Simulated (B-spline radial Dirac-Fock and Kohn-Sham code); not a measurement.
## Core and valence levels of Pu⁸⁵⁺

System: the Pu⁸⁵⁺ ion, 1s2 2s2 2p5; nuclear rms radius 5.8948 fm (A = 244).

Input of the calculation (task.json; shells as n, l, electrons):

```json
{"items": [{
  "Z": 94,
  "q": 85,
  "cfg": [[1, 0, 2], [2, 0, 2], [2, 1, 5]],
  "A": 244,
  "rrms": 5.8948,
  "do": ["binding"]
}]}
```

Launch: `python xray_run.py task.json out`

Method: Dirac-Fock (average of configuration) total-energy differences with a finite nucleus, the Breit interaction including its frequency dependence, and self-energy and vacuum-polarisation corrections. Computed with a B-spline atomic structure program. Correlation energy is missing from these numbers. Energies are counted from the vacuum level.

All terms are in eV, carry their sign (relaxation lowers the binding energy) and add up to the binding energy; ⟨r⟩ is the mean radius of the orbital in the initial state.

```
subshell  −ε (Koopmans)  relaxation    Gaunt  retardation      QED  binding energy  ⟨r⟩ (bohr)
      1s       132287.2      -25.22  -514.63        39.46  -279.01        131507.8       0.013
      2s        32080.8       -2.80   -61.60         4.10   -49.16         31971.3       0.054
      2p        28482.6       -3.30   -76.63        13.99    -6.95         28409.7       0.053
```

For the deepest level, K (1s), the Breit terms make up -0.361 % of the binding energy, QED -0.212 % and orbital relaxation -0.019 %.

Going to the tabulated ground configuration of the next ion removes an electron from L2,3 (2p), computed at 28409.7 eV. NIST lists 26920 ± 220 eV as the ionisation energy of this species (theoretical), -1489.72 eV from the computed value. Where a p, d or f shell is open in either ion the computed value averages over both j values and all terms, while the table refers to the lowest levels; that difference holds spin-orbit splitting (largest in heavy or highly charged ions), term energies where several electrons share open shells, and correlation, and it can reach 10 % or more.
